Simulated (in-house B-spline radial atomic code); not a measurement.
Whole-atom quantities along the 62-electron series, configuration [Kr] 4d10 4f14 5s2. Computed with a radial B-spline atomic code at the basis-set limit: non-relativistic Hartree-Fock, average of the configuration, point nuclei.

For ions that NIST doesn't list, the configuration is carried over from the isoelectronic series.

This level leaves out relativity, spin-orbit splitting included, which matters for heavy ions.

```tsv
ion	Z	E/Z² (Eh)	Σ<r²> (bohr²)	n(0)/Z³ (bohr⁻³)	Lamb diamagnetic shielding (ppm)	repulsion over attraction
Mt47+	109	-3.1278	3.5336	0.72642	13632.7	0.11217
Ds48+	110	?	?	?	?	?
Rg49+	111	-3.1421	3.3516	0.72685	13919.9	0.1105
Cn50+	112	-3.1491	3.2659	0.72707	14063.5	0.10968
Fl52+	114	-3.1627	3.1044	0.72749	14350.7	0.10806
Mc53+	115	?	?	?	?	?
Lv54+	116	-3.176	2.9548	0.72789	14637.9	0.10649
Ts55+	117	-3.1825	2.8841	0.72809	14781.5	0.10573
Og56+	118	-3.1889	2.816	0.72829	14925.1	0.10497
```

Problem. Fill in the row of Ds48+.

Solution. E/Z² (Eh): -3.135; Σ<r²> (bohr²): 3.4407; n(0)/Z³ (bohr⁻³): 0.72664; Lamb diamagnetic shielding (ppm): 13776.3; repulsion over attraction: 0.11133.

Problem. Fill in the row of Mc53+.

Solution. E/Z² (Eh): -3.1694; Σ<r²> (bohr²): 3.0282; n(0)/Z³ (bohr⁻³): 0.72769; Lamb diamagnetic shielding (ppm): 14494.3; repulsion over attraction: 0.10727.

Problem. With what power of Z does the column «Σ<r²> (bohr²)» change over this range?

Solution. A fit of the logarithm of its size against log Z from Z = 109 to 118 has slope -2.86. Unscreened non-relativistic hydrogenic orbitals would give -2.

Run times: 9 timed runs behind this needed 0.06 to 0.12 s of wall time each (median 0.09 s), on one thread (processor not recorded).
